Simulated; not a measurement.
**Worked example: C3H9Al + C4H11BO → C3H9AlO + C4H11B**

Species: C3H9Al `C[CH2][AlH][CH3]`, singlet; C4H11BO `CCB(O)CC`, singlet; C3H9AlO `C[CH2][Al]([CH3])[OH]`, singlet; C4H11B `CCBCC`, singlet. The partners trade H for OH: Al–H and B–OH bonds give way to Al–OH and B–H.

Shapes, held fixed at every level: PBE0-D4/def2-TZVP. Flexible molecules stand in one conformer, not always the lowest. Programs: an electronic-structure code. Electronic energies: no zero-point or thermal term.

At CCSD(T)/CBS estimate; 1 Eh = 2625.50 kJ/mol:

```
species  energy (Eh)
 C3H9Al  -361.589856
C4H11BO  -258.876098
C3H9AlO  -436.841696
 C4H11B  -183.627449
```

Work out ΔE of the reaction at this level.


1. Products less reactants: (-436.841696) + (-183.627449) − [(-361.589856) + (-258.876098)] = -0.003191 Eh = -8.4 kJ/mol.

Other levels give -11.5 (HF/def2-TZVPP) to -1.4 kJ/mol (PBE-D4/def2-TZVPP). No measured value is set beside it here. The CBS estimate extrapolates MP2 from def2-TZVPP and def2-QZVPP and adds CCSD(T) − MP2 in the triple-zeta set, cores frozen.

Run times: 23 of the runs behind this (inputs of 13 to 17 atoms) took 1.8 s to 20 min of wall time each (median 9 s), on 4 to 8 threads of AMD EPYC or Intel Xeon at 2.8 GHz (where recorded). Some hosts were shared, so the times are rough. The program was a development build.
